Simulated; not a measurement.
CuCp(CO) (C₆H₅CuO). Total charge 0; singlet. Geometry PBE-D4/def2-SVP; atoms count from 1.

```xyz
13

Cu    0.2978    0.7106    0.7171
C     0.7583   -1.2039   -0.2670
C     0.6919   -0.1714   -1.2609
C    -0.6358    0.3719   -1.2477
C    -1.3900   -0.3247   -0.2457
C    -0.5284   -1.2986    0.3604
H     1.6356   -1.8203   -0.0353
H     1.5095    0.1402   -1.9226
H    -1.0116    1.1719   -1.8975
H    -2.4436   -0.1509    0.0053
H    -0.8076   -2.0002    1.1562
C     0.7978    1.8993    1.9231
O     1.1260    2.6761    2.7146
```

Q: Estimate the Mulliken populations from the PBE0/def2-TZVP orbitals of the program.

A: 
| atom | charge (e) | d electrons |
| --- | --- | --- |
| Cu1 | 0.31 | 9.62 |
| C2 | -0.19 | – |
| C3 | -0.19 | – |
| C4 | -0.19 | – |
| C5 | -0.19 | – |
| C6 | -0.19 | – |
| H7 | 0.13 | – |
| H8 | 0.13 | – |
| H9 | 0.13 | – |
| H10 | 0.13 | – |
| H11 | 0.13 | – |
| C12 | 0.06 | – |
| O13 | -0.06 | – |
Mulliken values depend strongly on the basis.

Q: And the Mayer bond orders between heavy atoms (over 0.3)?

A: Cu1–C12 0.91 (1.77 Å); C2–C3 1.26 (1.43 Å); C2–C6 1.26 (1.43 Å); C3–C4 1.26 (1.43 Å); C4–C5 1.26 (1.43 Å); C5–C6 1.26 (1.43 Å); C12–O13 2.32 (1.16 Å).
